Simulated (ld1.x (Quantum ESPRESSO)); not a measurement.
Pseudopotential generation for copper (Cu): TM, PBE, scalar-relativistic.

The input file (ld1.x (Quantum ESPRESSO) 7.5):

```
&input
   title='Cu', zed=29., rel=1, dft='PBE', iswitch=3,
   config='[Ar] 3d10 4s1 4p0',
   nld=3, rlderiv=1.30, eminld=-10.0, emaxld=5.0, deld=0.04
 /
 &inputp
   pseudotype=2, tm=.true., lloc=-2, rcloc=0.75,
   nlcc=.true., new_core_ps=.true., rcore=0.65,
   file_pseudopw='Cu.UPF', file_wfcaegen='ae.wfc', file_wfcncgen='nc.wfc', file_beta='beta', file_chi='chi'
 /
3
3S  1  0   2.00   0.00  1.20  1.20  0.0
3P  2  1   6.00   0.00  0.70  0.70  0.0
3D  3  2  10.00   0.00  1.10  1.10  0.0
 &test
   configts(1)='3s2 3p6 3d10 4s1 4p0'
 /
```

Command:

```bash
ld1.x < Cu.in > Cu.out
```

The program printed (shortened: banner, matrices, multipoles, cross overlaps and the repeated all-electron block are left out):

```
Program LD1 v.7.5
     --------------------------- All-electron run ----------------------------

     Cu
     scalar relativistic calculation

     atomic number is 29.00
     dft =PBE   lsd =0 sic =0 latt =0  beta=0.20 tr2=1.0E-14
     Exchange-correlation= PBE
                           (   1   4   3   4   0   0   0)
     mesh =1199 r(mesh) = 100.25372 a.u. xmin = -7.00 dx = 0.01250
     1 Ry =  13.60569312 eV, c = 137.03599908

     n l     nl                  e(Ry)          e(Ha)          e(eV)
     1 0     1S 1( 2.00)      -650.5489      -325.2745     -8851.1694
     2 0     2S 1( 2.00)       -78.0904       -39.0452     -1062.4738
     2 1     2P 1( 6.00)       -67.3965       -33.6983      -916.9763
     3 0     3S 1( 2.00)        -8.4305        -4.2153      -114.7030
     3 1     3P 1( 6.00)        -5.3024        -2.6512       -72.1430
     3 2     3D 1(10.00)        -0.3703        -0.1851        -5.0378
     4 0     4S 1( 1.00)        -0.3388        -0.1694        -4.6093
     4 1     4P 1( 0.00)        -0.0512        -0.0256        -0.6967

     final scf error:  5.3E-15 reached in  32 iterations

     Etot =   -3309.701531 Ry,   -1654.850765 Ha,  -45030.783357 eV

     Ekin =    3358.932341 Ry,    1679.466170 Ha,   45700.602648 eV
     Encl =   -7969.314771 Ry,   -3984.657386 Ha, -108428.051175 eV
     Eh   =    1435.751702 Ry,     717.875851 Ha,   19534.397054 eV
     Exc  =    -135.070802 Ry,     -67.535401 Ha,   -1837.731883 eV

     normalization and overlap integrals

     s(1S/1S) =  1.000000  <r> =   0.0521  <r2> =    0.0037  r(max) =   0.0341
     s(2S/2S) =  1.000000  <r> =   0.2352  <r2> =    0.0653  r(max) =   0.1960
     s(2P/2P) =  1.000000  <r> =   0.2064  <r2> =    0.0523  r(max) =   0.1585
     s(3S/3S) =  1.000000  <r> =   0.7119  <r2> =    0.5863  r(max) =   0.6112
     s(3P/3P) =  1.000000  <r> =   0.7494  <r2> =    0.6650  r(max) =   0.6189
     s(3D/3D) =  1.000000  <r> =   1.0474  <r2> =    1.5756  r(max) =   0.6036
     s(4S/4S) =  1.000000  <r> =   2.9362  <r2> =   10.2155  r(max) =   2.2710
     s(4P/4P) =  1.000000  <r> =   5.1791  <r2> =   33.4210  r(max) =   3.6517

     ------------------------ End of All-electron run ------------------------

     --------------------- Generating NC pseudopotential ---------------------

      Generating local potential from pseudized AE potential:
      Matching radius rcloc =   0.7500
      Enforcing V''(0)=0 (lloc=-2)

      Local pseudo, rcloc= 0.747 Estimated cut-off energy=    55.97 Ry

      Computing core charge for nlcc:

       r > 0.65 : true rho core
      Core charge pseudized with two Bessel functions
      Integrated core pseudo-charge :   1.73

      Wfc   3S  rcut= 1.200  Using Troullier-Martins method

      Wfc   3P  rcut= 0.693  Using Troullier-Martins method

      Wfc   3D  rcut= 1.114  Using Troullier-Martins method

     ------------------- End of pseudopotential generation -------------------

     Computing logarithmic derivative in   1.30209
     Computing logarithmic derivative in   1.30209
     Computing the partial wave expansion
     R is outside the sphere for l=    0 j= 0.00
     R is outside the sphere for l=    1 j= 0.00
     R is outside the sphere for l=    2 j= 0.00

     ---------------------- Testing the pseudopotential ----------------------

     Cu
     scalar relativistic calculation

     atomic number is 29.00   valence charge is 19.00
     dft =PBE   lsd =0 sic =0 latt =0  beta=0.20 tr2=1.0E-14
     mesh =1199 r(mesh) = 100.25372 xmin = -7.00 dx = 0.01250

     n l     nl             e AE (Ry)        e PS (Ry)    De AE-PS (Ry)
     1 0     3S   1( 2.00)       -8.43051       -8.43051       -0.00001
     2 1     3P   1( 6.00)       -5.30241       -5.30264        0.00023
     3 2     3D   1(10.00)       -0.37027       -0.37027        0.00001
     2 0     4S   1( 1.00)       -0.33878       -0.36481        0.02603  !
     3 1     4P   1( 0.00)       -0.05121       -0.05125        0.00004

     eps = 2.7E-16  iter = 16

     Etot =   -3309.701531 Ry,   -1654.850765 Ha,  -45030.783357 eV
     Etotps =  -394.502421 Ry,    -197.251210 Ha,   -5367.478872 eV

     Ekin =     225.423010 Ry,     112.711505 Ha,    3067.036303 eV
     Encl =    -902.337192 Ry,    -451.168596 Ha,  -12276.922924 eV
     Ehrt =     350.802551 Ry,     175.401275 Ha,    4772.911851 eV
     Ecxc =     -40.924775 Ry,     -20.462388 Ha,    -556.809934 eV
     (Ecc =      -1.734630 Ry,      -0.867315 Ha,     -23.600840 eV)
     Epseu=     -27.466015 Ry,     -13.733007 Ha,    -373.694167 eV

     ---------------------- End of pseudopotential test ----------------------
```

The potential misses its own reference levels by up to 0.4 eV. ld1.x takes every shell without a wave as core, so the model core holds the 4s electrons as well and exchange and correlation see them twice. This cancels in the reference configuration, but the file is broken for other ones, and its errors say nothing about a proper core correction.

Generation and configuration tests took about 1.6 s on one core of a shared server CPU.

Transferability test of the new file with ld1.x, input:

```
&input
   title='Cu', zed=29., rel=1, dft='PBE', iswitch=2,
   config='[Ar] 3d10 4s1 4p0'
 /
 &test
   file_pseudo='Cu.UPF', nconf=8,
   configts(1)='3s2 3p6 3d10 4s1 4p0',
   configts(2)='3s2 3p6 3d10 4s0 4p0',
   configts(3)='3s2 3p6 3d9 4s0 4p0',
   configts(4)='3s2 3p6 3d8 4s0 4p0',
   configts(5)='3s2 3p6 3d9 4s1 4p0',
   configts(6)='3s2 3p5 3d10 4s1 4p0',
   configts(7)='3s1 3p6 3d10 4s1 4p0',
   configts(8)='3s2 3p6 3d10 4s0.5 4p0'
 /
```

```bash
ld1.x < Cu.test.in > Cu.test.out
```

Pseudopotential blocks of its output, shortened (energy terms left out):

```
     ---------------------- Testing the pseudopotential ----------------------

     n l     nl             e AE (Ry)        e PS (Ry)    De AE-PS (Ry)
     1 0     3S   1( 2.00)       -8.43051       -8.43051       -0.00001
     2 1     3P   1( 6.00)       -5.30241       -5.30264        0.00023
     3 2     3D   1(10.00)       -0.37027       -0.37027        0.00001
     2 0     4S   1( 1.00)       -0.33878       -0.36481        0.02603  !
     3 1     4P   1( 0.00)       -0.05121       -0.05125        0.00004

     eps = 1.0E-15  iter = 16

     Etot =   -3309.701531 Ry,   -1654.850765 Ha,  -45030.783357 eV
     Etotps =  -394.502420 Ry,    -197.251210 Ha,   -5367.478860 eV

     ---------------------- End of pseudopotential test ----------------------

          ---------------------- Testing the pseudopotential ----------------------

     n l     nl             e AE (Ry)        e PS (Ry)    De AE-PS (Ry)
     1 0     3S   1( 2.00)       -9.06400       -9.09365        0.02965  !
     2 1     3P   1( 6.00)       -5.93825       -5.96719        0.02894  !
     3 2     3D   1(10.00)       -1.00387       -1.03230        0.02843  !
     2 0     4S   1( 0.00)       -0.87409       -0.93448        0.06039  !
     3 1     4P   1( 0.00)       -0.48142       -0.50914        0.02773  !

     eps = 7.6E-15  iter =  9

     Etot =   -3309.102669 Ry,   -1654.551334 Ha,  -45022.635421 eV
     Etotps =  -393.860576 Ry,    -196.930288 Ha,   -5358.746124 eV
     dEtot_ae =       0.598862 Ry
     dEtot_ps =       0.641844 Ry,   Delta E=      -0.042982 Ry

     ---------------------- End of pseudopotential test ----------------------

          ---------------------- Testing the pseudopotential ----------------------

     n l     nl             e AE (Ry)        e PS (Ry)    De AE-PS (Ry)
     1 0     3S   1( 2.00)      -10.31083      -10.35016        0.03934  !
     2 1     3P   1( 6.00)       -7.17487       -7.21283        0.03795  !
     3 2     3D   1( 9.00)       -2.17762       -2.21403        0.03641  !
     2 0     4S   1( 0.00)       -1.64243       -1.73463        0.09220  !
     3 1     4P   1( 0.00)       -1.12816       -1.16981        0.04165  !

     eps = 1.4E-16  iter = 10

     Etot =   -3307.534761 Ry,   -1653.767381 Ha,  -45001.302955 eV
     Etotps =  -392.259730 Ry,    -196.129865 Ha,   -5336.965511 eV
     dEtot_ae =       2.166770 Ry
     dEtot_ps =       2.242690 Ry,   Delta E=      -0.075920 Ry

     ---------------------- End of pseudopotential test ----------------------

          ---------------------- Testing the pseudopotential ----------------------

     n l     nl             e AE (Ry)        e PS (Ry)    De AE-PS (Ry)
     1 0     3S   1( 2.00)      -11.81043      -11.85955        0.04912  !
     2 1     3P   1( 6.00)       -8.65850       -8.70329        0.04479  !
     3 2     3D   1( 8.00)       -3.59499       -3.63481        0.03983  !
     2 0     4S   1( 0.00)       -2.53770       -2.66974        0.13204  !
     3 1     4P   1( 0.00)       -1.91536       -1.96806        0.05269  !

     eps = 5.3E-15  iter = 18

     Etot =   -3304.666857 Ry,   -1652.333428 Ha,  -44962.283127 eV
     Etotps =  -389.353094 Ry,    -194.676547 Ha,   -5297.418715 eV
     dEtot_ae =       5.034674 Ry
     dEtot_ps =       5.149326 Ry,   Delta E=      -0.114652 Ry

     ---------------------- End of pseudopotential test ----------------------

          ---------------------- Testing the pseudopotential ----------------------

     n l     nl             e AE (Ry)        e PS (Ry)    De AE-PS (Ry)
     1 0     3S   1( 2.00)       -9.50984       -9.51470        0.00485
     2 1     3P   1( 6.00)       -6.37323       -6.37868        0.00545  !
     3 2     3D   1( 9.00)       -1.38593       -1.39065        0.00472
     2 0     4S   1( 1.00)       -0.99920       -1.05341        0.05421  !
     3 1     4P   1( 0.00)       -0.56486       -0.57645        0.01159  !

     eps = 4.7E-16  iter = 12

     Etot =   -3308.850568 Ry,   -1654.425284 Ha,  -45019.205425 eV
     Etotps =  -393.648263 Ry,    -196.824131 Ha,   -5355.857460 eV
     dEtot_ae =       0.850962 Ry
     dEtot_ps =       0.854157 Ry,   Delta E=      -0.003195 Ry

     ---------------------- End of pseudopotential test ----------------------

          ---------------------- Testing the pseudopotential ----------------------

     n l     nl             e AE (Ry)        e PS (Ry)    De AE-PS (Ry)
     1 0     3S   1( 2.00)       -9.58993       -9.59473        0.00481
     2 1     3P   1( 5.00)       -6.45223       -6.45274        0.00051
     3 2     3D   1(10.00)       -1.44585       -1.45170        0.00584  !
     2 0     4S   1( 1.00)       -1.00631       -1.06122        0.05491  !
     3 1     4P   1( 0.00)       -0.56762       -0.57832        0.01070  !

     eps = 8.9E-15  iter = 15

     Etot =   -3303.855838 Ry,   -1651.927919 Ha,  -44951.248655 eV
     Etotps =  -388.653610 Ry,    -194.326805 Ha,   -5287.901748 eV
     dEtot_ae =       5.845693 Ry
     dEtot_ps =       5.848810 Ry,   Delta E=      -0.003117 Ry

     ---------------------- End of pseudopotential test ----------------------

          ---------------------- Testing the pseudopotential ----------------------

     n l     nl             e AE (Ry)        e PS (Ry)    De AE-PS (Ry)
     1 0     3S   1( 1.00)       -9.60294       -9.62381        0.02087  !
     2 1     3P   1( 6.00)       -6.46440       -6.47035        0.00595  !
     3 2     3D   1(10.00)       -1.45712       -1.46349        0.00637  !
     2 0     4S   1( 1.00)       -1.00538       -1.06179        0.05641  !
     3 1     4P   1( 0.00)       -0.56686       -0.57729        0.01043  !

     eps = 4.7E-15  iter = 17

     Etot =   -3300.717584 Ry,   -1650.358792 Ha,  -44908.550533 eV
     Etotps =  -385.505877 Ry,    -192.752939 Ha,   -5245.074661 eV
     dEtot_ae =       8.983947 Ry
     dEtot_ps =       8.996543 Ry,   Delta E=      -0.012596 Ry

     ---------------------- End of pseudopotential test ----------------------

          ---------------------- Testing the pseudopotential ----------------------

     n l     nl             e AE (Ry)        e PS (Ry)    De AE-PS (Ry)
     1 0     3S   1( 2.00)       -8.73050       -8.74498        0.01448  !
     2 1     3P   1( 6.00)       -5.60357       -5.61790        0.01434  !
     3 2     3D   1(10.00)       -0.67108       -0.68504        0.01396  !
     2 0     4S   1( 0.50)       -0.59517       -0.63798        0.04281  !
     3 1     4P   1( 0.00)       -0.25132       -0.26346        0.01214  !

     eps = 5.6E-15  iter = 12

     Etot =   -3309.469123 Ry,   -1654.734561 Ha,  -45027.621283 eV
     Etotps =  -394.252812 Ry,    -197.126406 Ha,   -5364.082776 eV
     dEtot_ae =       0.232408 Ry
     dEtot_ps =       0.249608 Ry,   Delta E=      -0.017199 Ry

     ---------------------- End of pseudopotential test ----------------------
```
